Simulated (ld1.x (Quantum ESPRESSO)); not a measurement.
# einsteinium (Es) PAW: all-electron and pseudo phase curves

einsteinium (Es), PAW, made with ld1.x (Quantum ESPRESSO) 7.5 (LDA (PZ), fully relativistic). Core [Xe] 4f14 5d10, reference 5f10 6s2 6p6 6d0 7s0 7p0 (charge +3). Waves: 6s (bound): rcut 1.80, rcutus 2.05 bohr; 7s (bound, empty): rcut 1.80, rcutus 2.05 bohr; 6p (bound): rcut 2.25, rcutus 2.70 bohr; 7p (bound, empty): rcut 2.25, rcutus 2.70 bohr; 6d (bound, empty): rcut 2.25, rcutus 2.60 bohr; 6d channel at -0.5 Ry: rcut 2.25, rcutus 2.60 bohr; 5f (bound): rcut 0.85, rcutus 0.95 bohr; 5f channel at -2.2 Ry: rcut 0.85, rcutus 0.95 bohr. Local part: all-electron potential smoothed inside 1.95 bohr (lloc = -1). Core correction: Bessel-smoothed model core, default radius (core density twice the valence density). Augmentation charge: BESSEL, radius 0.80 bohr.

Open shells are filled in proportion to 2j + 1 (rel_dist='average').

The phase is arctan(r·u′/u) with u = r·R(r), unwrapped; energies in Ry, scanned from -8 to 5 Ry. A pole is an energy at which the radial function vanishes at the test radius. The pseudo phase is shifted by a multiple of π to meet the all-electron one at the reference energy, and phase errors are pseudo minus all-electron; the curves can meet again beyond the range given. Levels narrower than the energy grid can be missing from the lists of poles.

| channel | radius (bohr) | reference energy (Ry) | poles, all-electron | poles, pseudo | unbroken range about the reference energy with phases within 0.05 rad | phase error 1 Ry above the reference energy (rad) |
| --- | --- | --- | --- | --- | --- | --- |
| s | 2.96 | -1.79 | -6.37, 0.17 | -6.37, 0.17 | below 3.0 | +0.000 |
| p1/2 | 2.96 | -1.39 | -4.64, 1.26 | -4.64, 0.88 | below 1.2 | -0.015 |
| p3/2 | 2.96 | -1.20 | -3.44, 2.42 | -3.44, 2.27 | the whole range | -0.014 |
| d3/2 | 2.96 | -1.79 | -1.15, 4.73 | -1.15, 4.96 | the whole range | +0.000 |
| d5/2 | 2.96 | -1.71 | -0.97 | -0.97, 4.59 | below 1.3 | -0.000 |
| f5/2 | 2.96 | -2.56 | -2.53, 1.98 | -2.53, 1.97 | below 4.6 | -0.000 |
| f7/2 | 2.96 | -2.42 | -2.38, 2.06 | -2.38, 2.06 | below 4.7 | -0.000 |

The ghost test of this file was not conclusive.

Phases in the f5/2 channel:

```csv
E (Ry),all-electron,pseudo
-8.00,1.443,1.443
-7.76,1.441,1.441
-7.52,1.438,1.438
-7.28,1.436,1.436
-7.04,1.433,1.433
-6.80,1.431,1.431
-6.56,1.427,1.427
-6.32,1.424,1.424
-6.08,1.421,1.421
-5.84,1.417,1.417
-5.60,1.413,1.413
-5.36,1.409,1.409
-5.12,1.404,1.404
-4.88,1.399,1.399
-4.64,1.393,1.393
-4.40,1.386,1.386
-4.16,1.379,1.379
-3.92,1.371,1.371
-3.68,1.361,1.361
-3.44,1.348,1.348
-3.20,1.332,1.332
-2.96,1.306,1.306
-2.72,1.220,1.220
-2.48,-1.694,-1.694
-2.24,-1.801,-1.801
-2.00,-1.841,-1.841
-1.76,-1.876,-1.876
-1.52,-1.916,-1.916
-1.28,-1.968,-1.968
-1.04,-2.041,-2.041
-0.80,-2.152,-2.152
-0.56,-2.341,-2.342
-0.32,-2.696,-2.699
-0.08,-3.300,-3.305
0.16,-3.882,-3.886
0.40,-4.214,-4.217
0.64,-4.393,-4.395
0.88,-4.499,-4.501
1.12,-4.571,-4.572
1.36,-4.622,-4.624
1.60,-4.662,-4.664
1.84,-4.695,-4.697
2.08,-4.724,-4.725
2.32,-4.750,-4.752
2.56,-4.775,-4.777
2.80,-4.800,-4.803
3.04,-4.827,-4.830
3.28,-4.858,-4.862
3.52,-4.894,-4.899
3.76,-4.940,-4.947
4.00,-5.003,-5.014
4.24,-5.099,-5.118
4.48,-5.266,-5.302
4.72,-5.606,-5.686
4.96,-6.293,-6.419
```

Run time: the calculation behind this took 4 s of wall time on one thread (processor not recorded).
